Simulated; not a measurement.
Two members of one family (Series ZrCl3X), computed with an electronic-structure code in the gas phase; def2 core potentials for Zr, no spin–orbit coupling. Binding counts from free atoms in the multiplicity of their measured ground term, without zero-point energy. Names give formal oxidation states. A dash marks a value that wasn't run or was left out as unsound. The structures are stationary points that may keep the symmetry of their start. Remarks come from the PBE and PBE0 runs and from stability tests at other levels; not every state was tested. A HOMO above zero means that the electron is unbound at that level and held by the basis, or that self-interaction error raises the level; the energy of removing that electron tells which. HOMO above LUMO (over both spins in singlets and doublets, within one spin in higher multiplets; at PBE or PBE0), or a gap under 0.15 eV within one spin, warns that the state may not be the lowest or that an electron is smeared out.

First: Zr(NH2)Cl3 (singlet, charge 0, PBE-D4/def2-SVP geometry).

Cartesian coordinates in Å:
```
Zr 0.613 -0.079 0.390
N -1.048 0.079 -0.717
H -1.096 0.424 -1.685
H -2.001 -0.132 -0.394
Cl 2.419 -0.218 -1.110
Cl 0.321 -1.941 1.800
Cl 0.792 1.867 1.716
```

```csv
level,HOMO (eV),LUMO (eV),gap (eV),vertical IE (eV),vertical EA (eV),vertical triplet (eV),binding per atom (eV)
PBE-D4/def2-TZVPD,-7.05,-3.16,3.89,–,0.47,–,–
r2SCAN-D4/def2-TZVP,-7.34,-2.97,4.37,10.03,–,4.38,–
PBE0-D4/def2-SVP,-8.32,-2.18,6.14,–,–,–,4.03
PBE0-D4/def2-TZVP,-8.40,-2.29,6.11,10.23,–,4.37,3.98
PBE0-D4/def2-TZVPD,-8.42,-2.33,6.08,–,0.67,–,3.98
```

Metal–donor distances: 1 × N 2.00 Å, 3 × Cl 2.35 to 2.36 Å. Remarks: HOMO above zero (-1 doublet).

Second: ZrMeCl3 (singlet, charge 0, PBE-D4/def2-SVP geometry).

```xyz
8

Zr    0.2408   -0.9042   -0.3859
C    -0.2788    1.0470    0.4464
H    -1.3413    1.0603    0.7780
H    -0.1395    1.8464   -0.3145
H     0.3646    1.2818    1.3236
Cl    2.4740   -0.6940   -1.0690
Cl   -1.2583   -1.2230   -2.1604
Cl   -0.0615   -2.4145    1.3819
```

Q: What does the change do? Estimate second minus first.

A: 
```
              level  Δ HOMO (eV)  Δ LUMO (eV)  Δ gap (eV)  Δ vertical IE (eV)  Δ vertical EA (eV)  Δ vertical triplet (eV)  Δ binding per atom (eV)
  PBE-D4/def2-TZVPD        -0.21        -0.05        0.16                   –                0.09                        –                        –
r2SCAN-D4/def2-TZVP        -0.24        -0.07        0.18                0.31                   –                    -0.16                        –
   PBE0-D4/def2-SVP        -0.32        -0.10        0.22                   –                   –                        –                     0.03
  PBE0-D4/def2-TZVP        -0.23        -0.06        0.17                0.29                   –                    -0.19                     0.03
 PBE0-D4/def2-TZVPD        -0.21        -0.05        0.16                   –                0.10                        –                     0.03
```

Metal–donor distances: 1 × C 2.18 Å, 3 × Cl 2.34 Å. Remarks: gap within one spin near zero at PBE or PBE0 (+1 doublet), HOMO above zero (-1 doublet), gap within one spin near zero at PBE or PBE0 (-1 doublet), gap within one spin near zero at PBE or PBE0 (triplet).

Wall times with 7 to 8 atoms in the input: PBE0-D4/def2-SVP single point (2 runs), 2.6 to 2.7 s each; PBE-D4/def2-SVP relaxation (2 runs), 6 to 15 s each; PBE0-D4/def2-TZVP single point (6 runs), 4.4 to 23 s each; PBE-D4/def2-TZVPD single point (4 runs), 4.2 to 21 s each; PBE0-D4/def2-TZVPD single point (4 runs), 6.5 to 49 s each; r2SCAN-D4/def2-TZVP single point (6 runs), 7 to 32 s each. They ran on 2 to 4 threads of Arm Neoverse V1 or Arm Neoverse V2. Launch command of the longest: `dft run in.yaml --threads 4 --pin off --events-out ev --progress --plain --max-ram 3916MiB`. This isn't a like-for-like benchmark. The hosts were shared, and the program was a development build.
